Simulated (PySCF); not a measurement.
## Static response to an electric field

Species: GaH2(NMe2), C2H8GaN.
Structure used (PBE0-D3(BJ)/def2-SVP), in Å, numbered top down from 1:
```
atom  x, y, z in Å
Ga1    0.9618    1.6295   -0.0032
H2     1.7426    1.9616   -1.3163
H3     0.8708    2.4821    1.3044
N4     0.0465    0.0511    0.0054
C5    -0.7216   -0.4108    1.1314
C6     0.0159   -0.8496   -1.1170
H7    -1.7894   -0.5560    0.8711
H8    -0.6764    0.3104    1.9613
H9    -0.3520   -1.3844    1.5117
H10    0.6178   -0.4595   -1.9512
H11    0.4148   -1.8502   -0.8546
H12   -1.0153   -1.0067   -1.4921
```

Level: CAM-B3LYP/def2-SVPD (PySCF), static field, nuclei fixed, core orbitals frozen in the response. The polarisability tensor in these axes (au):

```
x   60.48 11.41 -4.61
y   11.41 73.52  2.62
z   -4.61  2.62 65.63
```

Task: Diagonalise the tensor; give its mean and Δα, where Δα² is half the sum of the squared differences of the eigenvalues.

Result: Principal values 51.82, 67.67 and 80.14 au; mean 66.54 au = 9.86 Å³ = 10.97 × 10⁻⁴⁰ C²·m²/J; Δα = 24.58 au (37 % of the mean).

Task: What is the dipole moment, and where does it point?

Result: (-0.33, -0.55, 0.00) D, 0.64 D in size, pointing from the negative to the positive side. Measured along this direction, the outermost atoms are H3 and H2 at the negative end and H7, H12, H11 and H9 at the positive end.

Task: Form Σ f/ω² (atomic units) for the 15 lowest TDDFT singlets, given as eV and f, and set it beside the mean polarisability, which is this sum over all singlets: 4.98, 0.1545; 5.82, 0.0004; 6.18, 0.0000; 6.48, 0.0163; 6.78, 0.0141; 6.90, 0.0111; 7.13, 0.0000; 7.18, 0.0738; 7.80, 0.0093; 7.99, 0.0340; 8.15, 0.1882; 8.17, 0.0010; 8.32, 0.0051; 8.49, 0.0000; 8.63, 0.0152.

Result: They add up to 9.19 au, 13.8 % of the 66.54 au; the largest single term is 4.61 au, from the state at 4.98 eV. Terms in order: 4.61, 0.01, 0.00, 0.29, 0.23, 0.17, 0.00, 1.06, 0.11, 0.39, 2.10, 0.01, 0.05, 0.00, 0.15 au. Higher excitations give the rest. The strengths listed sum to 0.523.

Task: Estimate the molar refractivity from the static electronic polarisability.

Result: Lorentz–Lorenz: R = (4π/3)N_A α = 2.5225 cm³/(mol·Å³) × 9.86 Å³ = 24.9 cm³/mol, in the limit of long wavelengths.

Task: Orientational against electronic polarisability at 350 K (dilute gas, rigid molecules)?

Result: In Gaussian units μ²/3kT = 2.86 Å³ against 9.86 Å³, a ratio of 0.29; the Debye molar polarisation (4π/3)N_A(α + μ²/3kT) is 32.1 cm³/mol, leaving out the vibrational part.

Isolated species at its PBE0-D3(BJ)/def2-SVP geometry, gas phase. The calculation is non-relativistic, for gallium too.

These values come from a run that also computed excited states. Time: 32 s wall (with the writing of density and orbital grids); peak memory 0.76 GiB. Hardware: Arm Neoverse V1, one thread (shared host).
